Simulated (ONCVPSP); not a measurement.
# LDA (Perdew-Zunger) ONCV dataset for molybdenum, scalar-relativistic all-electron reference.

ONCVPSP 4.0.1 was run on this input:

```
# ATOM AND REFERENCE CONFIGURATION
# atsym  z   nc   nv     iexc    psfile
  Mo 42.00    8    2        3      upf
#
#   n    l    f
    1    0    2.00
    2    0    2.00
    2    1    6.00
    3    0    2.00
    3    1    6.00
    3    2   10.00
    4    0    2.00
    4    1    6.00
    4    2    5.50
    5    0    0.50
#
# PSEUDOPOTENTIAL AND OPTIMIZATION
# lmax
    3
#
#   l,   rc,      ep,       ncon, nbas, qcut
    0    2.75    0.00    4    8    3.10
    1    2.40    0.39    4    8    3.50
    2    1.50    0.00    4    7    7.50
    3    2.40    0.09    4    7    4.10
#
# LOCAL POTENTIAL
# lloc, lpopt,  rc(5),   dvloc0
    4    5    1.40    0.00
#
# VANDERBILT-KLEINMAN-BYLANDER PROJECTORs
# l, nproj, debl
    0    2    0.90
    1    2    3.80
    2    3    3.00
    3    1    1.10
#
# MODEL CORE CHARGE
# icmod, fcfact, rcfact
    0    0.00    0.00
#
# LOG DERIVATIVE ANALYSIS
# epsh1, epsh2, depsh
   -2.00    5.00    0.02
#
# OUTPUT GRID
# rlmax, drl
    6.00    0.01
#
# TEST CONFIGURATIONS
# ncnf
    4
# nvcnf
#   n    l    f
    2
    4    2    5.00
    5    0    1.00
#
    2
    4    2    5.00
    5    0    0.00
#
    2
    4    2    4.00
    5    0    0.00
#
    2
    4    2    3.00
    5    0    0.00
#
```

Command:

```bash
oncvpsp.x < Mo.dat > Mo.out
```

The program printed (shortened: citation, most of the input echo, consistency checks and plot data are left out):

```
ONCVPSP  (Optimized Norm-Conservinng Vanderbilt PSeudopotential)
scalar-relativistic version 4.0.1

#   n    l    f        energy (Ha)
    1    0    2.00    -7.2741920E+02
    2    0    2.00    -1.0272427E+02
    2    1    6.00    -9.1898775E+01
    3    0    2.00    -1.7428020E+01
    3    1    6.00    -1.3880648E+01
    3    2   10.00    -8.0892802E+00
    4    0    2.00    -2.3260651E+00
    4    1    6.00    -1.3785628E+00
    4    2    5.50    -1.1637511E-01
    5    0    0.50    -1.4708857E-01

Reference configufation results
  iterations    28
  all-electron total energy (Ha)   -4.04440668D+03

Begin loop to  construct optimized pseudo wave functions
and semi-local pseudopoentials for all angular momenta

   Wellstate for l =  0  n =  6
     eigenvalue =   0.7529
     asymptotic potential =   1.2529
     half-point radius =  4.5818

Calculating optimized projector #   1

 for l=   0

    Fraction of norm inside rc  0.279656
    Optimizing pswf for qcut=   3.10 a_B^-1,  ecut=   4.80 Ha
    Residual kinetic energy error=  4.50D-06 Ha
 ERROR pspot:  first pseudo wave function has node,          program will stop
 ERROR pspot: try changing psp parameters for this l
```

The run stopped because the optimised pseudo-wave of the first projector has a node, so the radial equation cannot be inverted for a potential.

The run took about 0.34 s on one core of a shared server CPU.
